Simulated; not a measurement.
An input meant for C24H66O20Sn12³⁺ (started as a model of: [(RSn)12O14(OH)6]2+, R = Et) (charge 3, doublet; atoms displaced at random, 0.08 Å in each coordinate; with a point charge).

```yaml
crystal:
  periodic: [false, false, false]
  atoms:
    - {symbol: Sn, position_ang: [0.299149, 1.758711, 3.079585]}
    - {symbol: Sn, position_ang: [2.107311, 2.917180, 0.249425]}
    - {symbol: Sn, position_ang: [3.074518, 0.063819, 1.838541]}
    - {symbol: Sn, position_ang: [0.229143, 2.017344, -2.521233]}
    - {symbol: Sn, position_ang: [1.971194, -2.721534, 0.125132]}
    - {symbol: Sn, position_ang: [-2.529367, 0.266512, 2.154405]}
    - {symbol: Sn, position_ang: [-0.330723, -2.029864, 2.462314]}
    - {symbol: Sn, position_ang: [-1.909991, 2.689310, -0.182648]}
    - {symbol: Sn, position_ang: [2.608610, -0.222611, -1.996602]}
    - {symbol: Sn, position_ang: [-0.401561, -1.824444, -2.924559]}
    - {symbol: Sn, position_ang: [-2.062877, -2.915506, -0.149884]}
    - {symbol: Sn, position_ang: [-3.071675, -0.108093, -1.845892]}
    - {symbol: O, position_ang: [1.229429, 1.042139, 1.296162]}
    - {symbol: O, position_ang: [-0.727586, -0.133400, 3.181380]}
    - {symbol: O, position_ang: [-1.552360, 2.119814, 1.808190]}
    - {symbol: O, position_ang: [0.042227, 3.177736, -0.566594]}
    - {symbol: O, position_ang: [2.142802, 1.738540, -1.654163]}
    - {symbol: O, position_ang: [1.736620, -1.689561, 1.943656]}
    - {symbol: O, position_ang: [2.829119, -0.831672, -0.210516]}
    - {symbol: O, position_ang: [-1.787009, 1.771474, -2.031657]}
    - {symbol: O, position_ang: [0.625597, 0.018429, -2.958854]}
    - {symbol: O, position_ang: [-0.010429, -3.069097, 0.698094]}
    - {symbol: O, position_ang: [1.433994, -2.165649, -1.823344]}
    - {symbol: O, position_ang: [-2.201508, -1.822836, 1.621926]}
    - {symbol: O, position_ang: [-3.015875, 0.927909, 0.181890]}
    - {symbol: O, position_ang: [-1.369180, -1.203266, -1.247465]}
    - {symbol: O, position_ang: [1.206089, 3.481457, 2.140331]}
    - {symbol: O, position_ang: [2.222085, 0.775539, 3.656936]}
    - {symbol: O, position_ang: [3.638469, 1.890609, 0.984980]}
    - {symbol: O, position_ang: [-1.309278, -3.475338, -2.078558]}
    - {symbol: O, position_ang: [-1.998947, -0.950877, -3.533900]}
    - {symbol: O, position_ang: [-3.695619, -1.971093, -0.939906]}
    - {symbol: C, position_ang: [-0.302830, 2.529872, 4.820488]}
    - {symbol: C, position_ang: [0.992121, 3.302931, 5.624618]}
    - {symbol: C, position_ang: [2.872456, 4.775681, -0.403193]}
    - {symbol: C, position_ang: [3.931650, 5.467089, 0.551941]}
    - {symbol: C, position_ang: [4.723590, -0.703156, 2.571623]}
    - {symbol: C, position_ang: [4.704047, -1.816085, 3.569301]}
    - {symbol: C, position_ang: [0.493325, 3.286759, -4.391967]}
    - {symbol: C, position_ang: [1.813011, 2.868431, -4.853952]}
    - {symbol: C, position_ang: [3.123583, -4.245688, 0.365718]}
    - {symbol: C, position_ang: [2.569189, -5.323347, 1.561490]}
    - {symbol: C, position_ang: [-4.175064, 0.614491, 3.314097]}
    - {symbol: C, position_ang: [-4.876545, 1.902843, 2.932695]}
    - {symbol: C, position_ang: [-0.507937, -3.211822, 4.211521]}
    - {symbol: C, position_ang: [-1.795103, -3.003368, 4.980245]}
    - {symbol: C, position_ang: [-3.196221, 4.476556, -0.294431]}
    - {symbol: C, position_ang: [-2.512595, 5.217491, -1.583539]}
    - {symbol: C, position_ang: [3.997745, -0.523628, -3.336875]}
    - {symbol: C, position_ang: [4.751745, -1.957714, -3.189866]}
    - {symbol: C, position_ang: [0.375417, -2.591074, -4.869650]}
    - {symbol: C, position_ang: [-0.756533, -3.290903, -5.513905]}
    - {symbol: C, position_ang: [-3.076341, -4.634009, 0.483417]}
    - {symbol: C, position_ang: [-3.969417, -5.168366, -0.644865]}
    - {symbol: C, position_ang: [-4.828225, 0.608345, -2.548535]}
    - {symbol: C, position_ang: [-4.666692, 1.880637, -3.580639]}
    - {symbol: H, position_ang: [1.094152, 4.505887, 2.321238]}
    - {symbol: H, position_ang: [2.456093, 0.871063, 4.528127]}
    - {symbol: H, position_ang: [4.635168, 2.049431, 0.747207]}
    - {symbol: H, position_ang: [-0.975116, -4.335968, -2.303423]}
    - {symbol: H, position_ang: [-2.447757, -0.769429, -4.622767]}
    - {symbol: H, position_ang: [-4.763981, -2.220440, -0.837199]}
    - {symbol: H, position_ang: [-1.193112, 3.151722, 4.631831]}
    - {symbol: H, position_ang: [-0.494472, 1.817697, 5.428704]}
    - {symbol: H, position_ang: [0.397239, 3.833858, 6.523508]}
    - {symbol: H, position_ang: [1.755055, 2.862916, 5.781251]}
    - {symbol: H, position_ang: [1.200711, 4.103488, 4.803923]}
    - {symbol: H, position_ang: [3.474510, 4.466909, -1.402004]}
    - {symbol: H, position_ang: [1.967955, 5.335725, -0.595018]}
    - {symbol: H, position_ang: [4.212205, 6.257697, 0.324552]}
    - {symbol: H, position_ang: [3.367555, 5.393118, 1.676670]}
    - {symbol: H, position_ang: [4.680784, 4.638153, 0.903787]}
    - {symbol: H, position_ang: [5.537521, -1.051730, 1.705552]}
    - {symbol: H, position_ang: [5.254810, 0.183791, 3.217166]}
    - {symbol: H, position_ang: [5.522035, -1.998507, 3.963942]}
    - {symbol: H, position_ang: [3.985315, -1.519724, 4.561465]}
    - {symbol: H, position_ang: [4.047583, -2.746135, 3.256209]}
    - {symbol: H, position_ang: [-0.428800, 3.401173, -4.768373]}
    - {symbol: H, position_ang: [0.541025, 4.349074, -3.852192]}
    - {symbol: H, position_ang: [1.892524, 3.597182, -5.748373]}
    - {symbol: H, position_ang: [2.608370, 2.916945, -4.472714]}
    - {symbol: H, position_ang: [1.596831, 1.949516, -5.446890]}
    - {symbol: H, position_ang: [2.923900, -4.953960, -0.550304]}
    - {symbol: H, position_ang: [3.982469, -4.149141, 0.289792]}
    - {symbol: H, position_ang: [3.276756, -6.172207, 1.604030]}
    - {symbol: H, position_ang: [2.705320, -4.665570, 2.431444]}
    - {symbol: H, position_ang: [1.497330, -5.736290, 1.380015]}
    - {symbol: H, position_ang: [-4.839034, -0.520301, 3.209949]}
    - {symbol: H, position_ang: [-3.806163, 0.569691, 4.496717]}
    - {symbol: H, position_ang: [-5.630650, 2.075179, 3.800308]}
    - {symbol: H, position_ang: [-4.049187, 2.704886, 3.142766]}
    - {symbol: H, position_ang: [-5.308318, 1.843438, 2.048484]}
    - {symbol: H, position_ang: [-0.534142, -4.292890, 3.816531]}
    - {symbol: H, position_ang: [0.429338, -3.362595, 4.703153]}
    - {symbol: H, position_ang: [-1.736862, -3.590199, 5.890790]}
    - {symbol: H, position_ang: [-1.585836, -1.878456, 5.381381]}
    - {symbol: H, position_ang: [-2.614923, -3.079572, 4.385633]}
    - {symbol: H, position_ang: [-4.101442, 4.088452, -0.154085]}
    - {symbol: H, position_ang: [-2.925817, 4.848364, 0.626749]}
    - {symbol: H, position_ang: [-3.153476, 6.127406, -1.568424]}
    - {symbol: H, position_ang: [-1.535210, 5.626811, -1.280085]}
    - {symbol: H, position_ang: [-2.663783, 4.778931, -2.489783]}
    - {symbol: H, position_ang: [3.857834, -0.334325, -4.397675]}
    - {symbol: H, position_ang: [4.927033, 0.181212, -3.258317]}
    - {symbol: H, position_ang: [5.745582, -2.158810, -3.846290]}
    - {symbol: H, position_ang: [5.227714, -1.925096, -2.151936]}
    - {symbol: H, position_ang: [4.187939, -2.848497, -3.200243]}
    - {symbol: H, position_ang: [0.559645, -1.835891, -5.406069]}
    - {symbol: H, position_ang: [1.250528, -3.184477, -4.687469]}
    - {symbol: H, position_ang: [-0.399638, -4.001319, -6.558767]}
    - {symbol: H, position_ang: [-1.127381, -4.197094, -4.819353]}
    - {symbol: H, position_ang: [-1.690886, -2.741098, -5.898953]}
    - {symbol: H, position_ang: [-2.071663, -5.393033, 0.585649]}
    - {symbol: H, position_ang: [-3.393737, -4.391699, 1.315453]}
    - {symbol: H, position_ang: [-4.291828, -6.242045, -0.252660]}
    - {symbol: H, position_ang: [-4.618878, -4.534937, -0.825880]}
    - {symbol: H, position_ang: [-3.384246, -5.389353, -1.597330]}
    - {symbol: H, position_ang: [-5.274804, -0.263107, -3.150617]}
    - {symbol: H, position_ang: [-5.431849, 0.948986, -1.746964]}
    - {symbol: H, position_ang: [-5.562346, 2.267232, -3.929013]}
    - {symbol: H, position_ang: [-4.108602, 2.686447, -3.073178]}
    - {symbol: H, position_ang: [-4.019361, 1.654192, -4.383762]}
basis:
  gaussian: {orbitals: def2-SVP, fitting: {mean_field: def2-universal-jkfit}, point_charges: [{charge: -1.00, position_ang: [9.855, -0.982, -0.630]}]}
total_charge: 3
magnetization: {spin_polarized: true, initial_magnetization: 1}
hamiltonian: {xc: {name: M06-2X}}
scf: {lower_state_search: off}
output: {forces: true}
```

```sh
$ dft run in.yaml --threads 11 --pin off --events-out ev --progress --plain --max-ram 174080MiB --backend cuda --devices 0, --max-vram 75GiB
```

Question: Predict how the program answers.

Answer: The input was rejected before any iteration. The method's name isn't one that the program takes here.
```
Error: YAML parse error: error: line 130 column 19: hamiltonian.xc: no functional is named "M06-2X"; the names, which are not case-sensitive, are SVWN5, SPW92, PBE, PBE0, PBEsol, revPBE, revPBE0, RPBE, rPW86-PBE, HSE06, wPBEh, LC-wPBE, HISS, HF, BLYP, B3LYP, B3LYP5, BHLYP, CAM-B3LYP, r2SCAN, r2SCANh, r2SCAN0, r2SCAN50, B97, wB97, wB97X, wB97X-V, B97M-V, wB97M-V, B2PLYP, B2GP-PLYP, PBE0-DH, PBE-QIDH
128 | total_charge: 3
129 | magnetization: {spin_polarized: true, initial_magnetization: 1}
130 | hamiltonian: {xc: {name: M06-2X}}
131 | scf: {lower_state_search: off}
132 | output: {forces: true}
```

The run behind this (122 atoms in its input) lasted 0.05 s of wall time on one NVIDIA H100 GPU, with 11 threads of AMD EPYC 7R13. The host was shared with other jobs. The program was a development build.
